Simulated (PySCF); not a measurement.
HO₄S, charge -1, singlet, geometry from GFN2-xTB (a state made from the parent by changing its charge) (in this run its highest filled SCF level lies above zero, so its values depend strongly on the basis, on diffuse functions most of all). Base run: B3LYP/STO-3G (PySCF).

The PySCF input:
```python
from pyscf import gto, scf, dft

mol = gto.Mole()
mol.atom = '''
    O    -0.62050133    1.34233342   -0.06705270
    S    -0.13544151   -0.02776763    0.02131746
    O     0.02178019   -0.49165105    1.39326587
    O    -0.77967893   -0.96380427   -0.87265814
    O     1.43686759    0.08496572   -0.51912808
    H     1.69932377    0.66953173    0.18350485
'''
mol.basis = 'sto-3g'
mol.charge = -1
mol.verbose = 4
mol.build()

mf = dft.RKS(mol)
mf.xc = 'b3lyp'
mf.kernel()
```

Variants of this job, named by their change:

```tsv
change	ΔE vs base (kcal/mol)	<S^2>	SCF cycles
base	0.000	0.000	9
charge = -2; multiplicity = 2	401.4	0.751	12
charge = 0; multiplicity = 4	130.7	3.758	27
charge = 0; multiplicity = 2	-29.94	0.756	16
charge = 1; multiplicity = 1	187.8	0.000	20
reference = unrestricted	0.000	0.000	9
charge = -1; multiplicity = 3; reference = restricted open-shell	164.1	2.000	33
charge = -1; multiplicity = 3	163.6	2.003	27
charge = 0; multiplicity = 2; reference = restricted open-shell	-29.10	0.750	15
charge = -1; multiplicity = 5	353.2	6.006	23
charge = -2; multiplicity = 2; reference = restricted open-shell	401.5	0.750	11
```

Open shells are given as the SCF converged; they aren't shown to be the lowest states, and a large step between rows can be another state.

All states are at the same geometry, so the differences are vertical. Another spin state of an ion may lie lower. Anions depend strongly on diffuse functions, and one that lies above the neutral species isn't bound at this level. A row whose <S^2> is well above S(S+1) is a mixture of spin states.
